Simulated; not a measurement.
`[SH][Al]([Cl])[Cl]` + `C#C/C=C/C` → `C#[C][Al]([Cl])[Cl]` + `C/C=C/S`  (formal exchange of groups at the Al–S bond)

Program: an electronic-structure code. Geometries: PBE0-D4/def2-TZVP. ΔE: electronic, gas phase. CBS: MP2 limit from def2 TZ/QZ plus the TZ coupled-cluster correction, frozen cores. Double bonds are as drawn, so ΔE can hold a change between cis and trans. DFT in def2-TZVPP. Each species was taken in one conformer, which may not be the lowest.

`[SH][Al]([Cl])[Cl]`:

Cartesian coordinates in Å:
```
S -0.358 0.261 1.663
Al 0.291 -0.305 -0.316
Cl 1.658 -1.854 -0.520
Cl -0.430 0.674 -2.003
H -1.161 1.225 1.177
```

`C#C/C=C/C`:

Cartesian coordinates in Å:
```
C 2.868 -0.419 0.912
C 1.791 -0.376 0.377
C 0.536 -0.346 -0.280
C -0.539 0.292 0.188
C -1.857 0.328 -0.495
H 3.818 -0.453 1.391
H 0.472 -0.884 -1.224
H -0.454 0.824 1.132
H -1.841 -0.233 -1.431
H -2.155 1.358 -0.715
H -2.640 -0.091 0.145
```

`C#[C][Al]([Cl])[Cl]`:

```xyz
6

C     1.184    0.936    1.185
C     0.441    0.347    0.436
Al   -0.721   -0.570   -0.723
Cl   -2.655   -1.030   -0.129
Cl   -0.090   -1.140   -2.616
H     1.841    1.457    1.846
```

`C/C=C/S`:

Z-matrix (Å, degrees):
```
C
C 1 1.490
H 1 1.095 2 111.2
H 1 1.092 2 111.4 3 120.6
H 1 1.095 2 111.2 3 -118.8
C 2 1.328 1 124.0 3 -120.6
H 2 1.088 1 116.8 3 59.4
S 6 1.748 2 128.3 1 180.0
H 6 1.087 2 120.4 1 0.1
H 8 1.343 6 97.1 2 0.0
```

| level | ΔE (kcal/mol) |
| --- | --- |
| ωB97M-V | 21.7 |
| CCSD/CBS(def2) | 21.6 |

(1) What does CCSD(T)/CBS give? (Estimate.)

Largest T1 diagnostic among the species: 0.012.

## Answers

(1) The program gave: +21.5 kcal/mol. The listed levels differ from it by 0.2, 0.1 kcal/mol.

From BLYP to BHLYP (50 % exact exchange), in def2-TZVPP and without D4, ΔE moves by +1.0 kcal/mol. At CCSD(T), def2-SVP lies +1.4 kcal/mol from the extrapolated value and def2-TZVPP −0.4 kcal/mol.

CCSD(T)/CBS has its own doubt, a few kJ/mol and more with outer-core shells, so smaller differences from it don't rank the levels.

Wall-clock times of runs on species here (5 to 11 atoms): PBE0-D4/def2-TZVPP single point (4 runs), 1.2 to 2.8 s each; CCSD(T)/def2-SVP single point (4 runs), 0.65 to 3.3 s each; B97M-V/def2-TZVPP single point (4 runs), 3.7 to 11 s each; PBE0-D4/def2-TZVP relaxation (4 runs), 8.5 to 19 s each; CCSD(T)/def2-TZVPP single point (4 runs), 20 s to 2.1 min each; PBE0-D4/def2-TZVP vibrational analysis (4 runs), 32 s to 2.4 min each. They ran on 2 to 4 threads of AMD EPYC 9R45 or Arm Neoverse V2. The hosts were shared with other jobs. The program was a development build.
